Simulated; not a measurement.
Reactions of CH₉GaGeOSi (`O[SiH]([GeH3])[CH2][GaH2]`).

Isolated molecules relaxed with PBE0-D4/def2-TZVP; ΔE leaves out vibrations. CCSD(T)/CBS adds triple-zeta CCSD(T) − MP2 to the extrapolated MP2 energy (def2 sets, frozen cores). This one scheme is used for every species. DFT in def2-TZVPP. Elements past krypton have def2 core potentials. For Ga, Ge, I, Te outer-core shells are correlated without core-valence functions, which leaves a few kJ/mol of doubt a bond. Scalar relativity is left out up to krypton. Each species was taken in one conformer, which may not be the lowest. Close contacts that the SMILES don't draw, and that count in the energies: Ga···O 2.24 Å in `O[SiH]([GeH3])[CH2][GaH2]`; Ga···O 2.24 Å in `O[SiH2][CH2][GaH2]`; Ga···I 3.02 Å in `FC(I)[CH2][GaH2]`.

```
                                                                                reaction  B2PLYP (eV)  r2SCAN-D4 (eV)  ωB97M-V (eV)  ωB97X-V (eV)
                   `O[SiH]([GeH3])[CH2][GaH2]` + HI → `[GeH3][I]` + `O[SiH2][CH2][GaH2]`        -0.77           -0.69         -0.74         -0.73
`O[SiH]([GeH3])[CH2][GaH2]` + `O[SiH](O)F` → `O[SiH](F)[O][GeH3]` + `O[SiH2][CH2][GaH2]`        -0.34           -0.22         -0.29         -0.31
          `O[SiH]([GeH3])[CH2][GaH2]` + `CNBF` → `C[N]([GeH3])BF` + `O[SiH2][CH2][GaH2]`         0.11            0.20          0.12          0.12
           `O[SiH]([GeH3])[CH2][GaH2]` + `NC=O` → `O=C[NH][GeH3]` + `O[SiH2][CH2][GaH2]`        -0.06            0.05         -0.03         -0.04
              `O[SiH]([GeH3])[CH2][GaH2]` + `FCI` → `O[SiH2][GeH3]` + `FC(I)[CH2][GaH2]`         0.59            0.57          0.63          0.61
         `O[SiH]([GeH3])[CH2][GaH2]` + `OC[TeH]` → `OC[Te][GeH3]` + `O[SiH2][CH2][GaH2]`        -0.55           -0.50         -0.52         -0.51
```

Problem. Give the CCSD(T)/CBS values in the same order. (Best estimate.)

Solution. The calculation gave: -0.71, -0.26, 0.12, -0.03, 0.58, -0.53 eV.

Largest T1 diagnostic: 0.016, for `NC=O`.

Wall-clock times of runs on species here (2 to 14 atoms): PBE0-D4/def2-TZVPP single point (15 runs), 0.3 to 7.5 s each on 2 to 4 threads, plus one NVIDIA H100 GPU for one of the runs; PBE0-D4/def2-TZVP vibrational analysis (14 runs), 3.6 s to 3.3 min each on 2 to 4 threads, plus one NVIDIA H100 GPU for 3 of the runs. They ran on various AMD EPYC, Arm Neoverse and Intel Xeon processors (where recorded). Some hosts and some GPUs were shared, so the times are rough. The program was a development build.
